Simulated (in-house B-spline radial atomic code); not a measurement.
## Response and correlation of neutral oganesson

Closed shell [Rn] 5f14 6d10 7s2 7p6. Computed with a B-spline radial code for spherical atoms: Dirac-Hartree-Fock, relativistic RPA (time-dependent Dirac-Hartree-Fock) for the response and second-order many-body perturbation theory for correlation, no-pair Dirac-Coulomb Hamiltonian, finite nucleus.

Command:
```bash
python run_mb.py task.json out
```
Settings (nuclear radius in fm, box in bohr, cutoff in hartree):
```
basis_form          2
Z                   118
core_configuration  [Rn] 5f14 6d10 7s2 7p6
rms_radius          6.13519
mass_number         295
speed_of_light      137.036
box_radius          45.0
lmax                7
intervals           66
virtual_cutoff      348100.0
```

Cost of the run: 76 s on 1 thread of Arm Neoverse N1 (shared host).

```tsv
multipole (bohr³, bohr⁵, bohr⁷)	uncoupled	coupled RPA
dipole	56.196	60.947
quadrupole	446.26	653.12
octupole	10048	?
```

What is the coupled octupole polarisability?

15274 atomic units, +52 % against the uncoupled value.

Which subshells carry the dipole polarisability?

7p3/2 97.3 %, 7p1/2 2.8 %, 7s1/2 -0.3 %.

What does the dipole shielding factor come to?

The dipole shielding factor is 1.028, against the exact N/Z = 118/118 = 1.000 of the non-relativistic theorem.

Dipole polarisability at imaginary frequency:

```tsv
u (Eh)	α(iu) (bohr³)
0	60.95
0.02	60.52
0.05	58.46
0.1	52.61
0.15	45.92
0.2	39.72
0.3	29.92
0.4	23.16
0.5	18.49
0.7	12.75
1	8.376
1.5	5.111
2	3.561
3	2.086
5	1.013
10	0.3543
```

What dispersion coefficients follow for two such atoms?

C6 = (3/π)∫α(iu)²du = 865.6 hartree·bohr⁶ and C8 = 48260 hartree·bohr⁸.

How good is RPA here?

The recommended dipole polarisability is 58 bohr³ (Schwerdtfeger and Nagle, table of static dipole polarizabilities (2023 update)); RPA is off by +5 %, the part due to correlation beyond RPA.

Lowest J = 1 odd-parity excitations:

| energy (eV) | oscillator strength | leading channel | weight |
| --- | --- | --- | --- |
| 4.1528 | 0.332 | 7p3/2 → s1/2 | 0.957 |
| 6.2711 | 0.176 | 7p3/2 → d3/2 | 0.607 |
| 6.6667 | 0.086 | 7p3/2 → s1/2 | 0.616 |
| 6.8428 | 0.515 | 7p3/2 → d5/2 | 0.595 |
| 7.273 | 0.0277 | 7p3/2 → d3/2 | 0.659 |
| 7.4185 | 0.0531 | 7p3/2 → s1/2 | 0.556 |
| 7.4884 | 0.222 | 7p3/2 → d5/2 | 0.553 |
| 7.7098 | 0.013 | 7p3/2 → d3/2 | 0.697 |

Second-order correlation energy by the highest angular momentum of the excited pair (hartree): s -0.07738, p -0.4682, d -1.076, f -2.162, g -3.139, h -1.071, i -0.4939, k -0.2473.

What is the second-order correlation energy at the partial-wave limit?

The listed waves sum to -8.7336 hartree; extrapolating the increments as (l + 1/2)⁻⁴ gives -9.2391 hartree, -2.13 eV per electron.
